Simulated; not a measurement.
**Reading a saddle point**

A first-order saddle point of C2H7BClF, closed shell, PBE0-D4/def2-TZVP, with one imaginary mode of 741i cm⁻¹:

```csv
atom,x (Å),y (Å),z (Å)
B1,0.0039,0.1353,-0.1462
Cl2,0.7090,-0.1059,-2.1170
C3,1.2171,0.1227,0.8360
C4,-1.3174,-0.6776,0.0278
H5,0.1171,1.2286,-1.5837
F6,-0.3198,1.6134,-0.5955
H7,0.8863,0.4559,1.8263
H8,2.0358,0.7714,0.5192
H9,1.6115,-0.8896,0.9545
H10,-1.8000,-0.3886,0.9683
H11,-1.1102,-1.7487,0.0907
H12,-2.0331,-0.5167,-0.7805
```

Basis: def2-TZVPP and def2-QZVPP; cores frozen in the correlated methods. Extrapolation: Hartree–Fock as exp(−7.88 √X), correlation as X^−2.97.

Question: Which contacts change along the imaginary mode, and what lies on either side? (A judgement: the text doesn't fix the answer.)

Answer: By the calculation: The step is C₂H₆BCl ([CH3][B]([CH3])[Cl]) + HF → C₂H₆BF ([CH3][B]([CH3])[F]) + HCl, with the molecules in contact on both sides. Shortening one way: B1–F6, Cl2–H5; lengthening the same way: B1–Cl2, H5–F6.
| pair | one side (Å) | saddle (Å) | other side (Å) |
| --- | --- | --- | --- |
| B1–F6 | 3.81 | 1.58 | 1.35 |
| Cl2–H5 | 2.18 | 1.55 | 1.29 |
| B1–Cl2 | 1.79 | 2.11 | 4.10 |
| H5–F6 | 0.93 | 1.15 | 1.98 |

Question: Which side is lower, and how far does the saddle lie above each? (Judge from chemistry; the value comes from the calculation.)

Answer: Computed: The side with B1–F6, Cl2–H5 short is lower by 0.433 eV; the saddle lies 1.179 eV above it and 0.746 eV above the other (CCSD(T) at an estimated basis limit (MP2 extrapolated from triple and quadruple zeta, plus CCSD(T) − MP2 in triple zeta); electronic energies).

T1 diagnostic: at most 0.011. The end structure is not quite a true minimum (one mode of 28i cm⁻¹).

Labels in which every atom is bracketed show which atoms are joined, not bond orders.

For scale, one of the runs: CCSD(T)/def2-TZVPP, 264 basis functions, launched by `dft run in.yaml --threads 8 --pin off --events-out ev --progress --plain --max-ram 19148MiB`. Hardware: 8 CPU threads of an Arm Neoverse V1, shared host. Wall time 2.4 min; peak host memory 6.7 GiB.
